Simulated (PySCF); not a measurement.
From a computed spectrum to the compound

A species of 5 atoms with charge 1 has these harmonic modes (PBE0, small Gaussian bases with core potentials, PySCF 2.14.0):

```csv
cm⁻¹,km/mol,symmetry
175,1.4,b1
404,13.3,a1
412,1.9,b2
645,0.5,b2
780,32.5,b1
801,33.1,a1
906,18.9,a1
1007,94.0,b2
1992,197.5,a1
```

Q: Which species is it, and in which structure?

A: [Bi(CO3)]+ (singlet):
```xyz
5

Bi    0.0000    0.0000   -0.5462
O     1.1140    0.0000    1.2117
O    -1.1140    0.0000    1.2117
C     0.0000    0.0000    2.0236
O     0.0000    0.0000    3.1944
```
Ideal gas at 298.15 K and 1 bar: S = 307.3 J/(mol K), Cp = 66.4 J/(mol K), H − H(0 K) = 14.1 kJ/mol (rigid rotor, harmonic modes, spin degeneracy alone). 
 This is one of several that fit.
